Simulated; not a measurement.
Polarisabilities and homonuclear dispersion coefficients (atomic units). Calculated with a radial shooting solver on a logarithmic mesh with Libxc functionals: scalar-relativistic Kohn-Sham, LDA (Slater exchange, Perdew-Wang correlation), spin-polarised, spherical densities, finite nucleus; open shells are filled with parallel spins first (spin-orbit coupling, left out, can overturn this in heavy ions); Fermi nuclear charge, rms radius of each element as measured or else 0.836 A^(1/3) + 0.57 fm. Response by self-consistent Sternheimer equations with the Hartree and adiabatic LDA kernel, the relativistic mass of each level held fixed and spin-orbit coupling left out. For heavy and open-shell atoms this level of theory can miss by tens of per cent. "Uncoupled" leaves out the induced potential. Quadrupole and octupole values are given only where no p, d or f shell is open.

species,configuration,alpha1 (bohr^3),"alpha1, uncoupled",alpha2 (bohr^5),alpha3 (bohr^7),C6,C8,recommended alpha1
Rf,[Rn] 5f14 6d2 7s2,101.2,203.9,-,-,1222,-,112 +/- 10
Rf+,[Rn] 5f14 6d1 7s2,43.95,79.20,-,-,459.1,-,-
Rf2+,[Rn] 5f14 7s2,27.25,47.04,387.3,1971,235.3,9816,-
Rf3+,[Rn] 5f14 7s1,14.99,24.04,347.6,628.0,96.13,3013,-
Rf4+,[Rn] 5f14,4.530,9.393,7.412,44.79,29.06,269.1,-
Rf5+,[Rn] 5f13,3.761,7.452,-,-,22.68,-,-
Rf6+,[Rn] 5f12,3.206,6.129,-,-,18.16,-,-

Recommended values: Schwerdtfeger and Nagle, table of static dipole polarisabilities (2023 update), measured or computed.

Cost: 7 timed runs behind this took 1.5 to 2 s of wall time each (median 1.8 s), on one thread (processor not recorded).
